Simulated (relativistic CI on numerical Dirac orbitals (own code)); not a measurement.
**Electric-dipole transitions in Ds⁵⁴⁺**

These numbers are calculated, not measured: Dirac-Coulomb-Breit CI, orbitals from a KLI potential per configuration, model QED (radiative potential, 1s self-energy scaled to tabulated hydrogen-like ionisation energies), unscaled Slater integrals (own radial code, finite nucleus).

Configuration list (outside the closed core [Ar] 3d10): 4s2.4p6.4d10.4f10, 4s2.4p6.4d9.4f11, 4s2.4p6.4d8.4f12, 4s2.4p6.4d10.4f9.5s, 4s2.4p5.4d10.4f11, 4s2.4p6.4d10.4f8.5s2, 4s2.4p4.4d10.4f12, 4s.4p6.4d10.4f11, 4s2.4p5.4d9.4f12, 4p6.4d10.4f12, 4s.4p6.4d9.4f12. Levels of other configurations are missing.

```tsv
λ vac (nm)	Lower	Upper	A (s⁻¹)	E lower (eV)	E upper (eV)
2.3783	4s2.4p6.4d10.4f10 5I_8 [1]	4s2.4p6.4d9.4f11 5H°_7 [155]	8.06e+12	0.000	521.313
2.3983	4s2.4p6.4d10.4f10 3G_5 [2]	4s2.4p6.4d9.4f11 3F°_4 [170]	2.67e+12	8.001	524.971
2.3986	4s2.4p6.4d10.4f10 3H_6 [4]	4s2.4p6.4d9.4f11 3G°_5 [196]	6.73e+12	13.918	530.816
2.4235	4s2.4p6.4d10.4f10 3F_4 [5]	4s2.4p6.4d9.4f11 3D°_3 [184]	3.74e+12	15.826	527.427
2.4367	4s2.4p6.4d10.4f10 3G_5 [2]	4s2.4p6.4d9.4f11 3F°_4 [145]	3.68e+12	8.001	516.830
2.4395	4s2.4p6.4d10.4f10 3F_4 [6]	4s2.4p6.4d9.4f11 3F°_4 [170]	2.61e+12	16.741	524.971
2.4412	4s2.4p6.4d10.4f10 3G_5 [2]	4s2.4p6.4d9.4f11 3G°_5 [144]	1.53e+12	8.001	515.884
2.4496	4s2.4p6.4d10.4f10 3G_5 [2]	4s2.4p6.4d9.4f11 3G°_5 [142]	1.73e+12	8.001	514.136
2.4563	4s2.4p6.4d10.4f10 3D_2 [3]	4s2.4p6.4d9.4f11 3P°_1 [141]	4.91e+12	9.113	513.865
2.4640	4s2.4p6.4d10.4f10 3H_6 [4]	4s2.4p6.4d9.4f11 3H°_6 [146]	4.00e+12	13.918	517.099
2.4792	4s2.4p6.4d10.4f10 3F_4 [6]	4s2.4p6.4d9.4f11 3F°_4 [145]	1.57e+12	16.741	516.830
2.4794	4s2.4p6.4d10.4f10 3F_4 [5]	4s2.4p6.4d9.4f11 3G°_5 [144]	1.39e+12	15.826	515.884
2.4823	4s2.4p6.4d10.4f10 5I_8 [1]	4s2.4p6.4d9.4f11 5I°_8 [129]	4.30e+12	0.000	499.480
2.4888	4s2.4p6.4d10.4f10 1D_2 [7]	4s2.4p6.4d9.4f11 1D°_2 [156]	3.35e+12	23.492	521.651
2.5087	4s2.4p6.4d10.4f10 3F_4 [5]	4s2.4p6.4d9.4f11 3F°_4 [138]	1.84e+12	15.826	510.035
2.5153	4s2.4p6.4d10.4f10 5I_7 [8]	4s2.4p6.4d9.4f11 3I°_7 [178]	1.02e+12	33.756	526.669
2.5180	4s2.4p6.4d10.4f10 3D_2 [3]	4s2.4p6.4d9.4f11 3F°_3 [131]	2.58e+12	9.113	501.513
2.5749	4s2.4p6.4d10.4f10 3G_5 [2]	4s2.4p6.4d9.4f11 3H°_6 [117]	9.74e+11	8.001	489.504
2.5862	4s2.4p6.4d10.4f10 5I_8 [1]	4s2.4p6.4d9.4f11 5K°_9 [109]	5.09e+11	0.000	479.410
2.5905	4s2.4p6.4d10.4f10 3H_6 [4]	4s2.4p6.4d9.4f11 3I°_7 [119]	6.88e+11	13.918	492.525
```

Terms are leading LS components. Brackets give the number of a level in order of energy, since labels repeat. The list gives strong lines, with weight on those to low levels, without lines whose two gauges differ by over a factor of 2.5, among the lowest 200 of 2989 levels, so that lines to higher ones, which can be the strongest, are missing. Levels whose partners in the same complex of configurations lie outside the list can be far off, and so can their lines. Rates are taken at the computed energies, electric ones in the length gauge.

At this charge energies of transitions that change n are usually good to better than 1 %, and those within a shell (Δn = 0) to a few per cent.

LS names give the leading component of a level, which can be under half, so a name can repeat, a term be missing and a line seem to break the LS rules.

Run time: the run behind this took 2.3 s (wall time) on one thread (processor not recorded).
